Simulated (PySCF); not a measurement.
K (SMILES [K]), doublet.

PySCF was given this input:
```python
from pyscf import gto, scf, dft

mol = gto.Mole()
mol.atom = '''
    K     0.00000000    0.00000000    0.00000000
'''
mol.basis = '6-31g*'
mol.spin = 1
mol.verbose = 4
mol.build()

mf = dft.UKS(mol)
mf.xc = 'pbe'
mf.kernel()
```

Q: What does this run give for <S^2> and the HOMO energy?

A: 
```yaml
"<S^2>": 0.750
HOMO energy: -2.57 eV
```

These values belong to the state on which the SCF converged, which isn't shown to be the lowest.
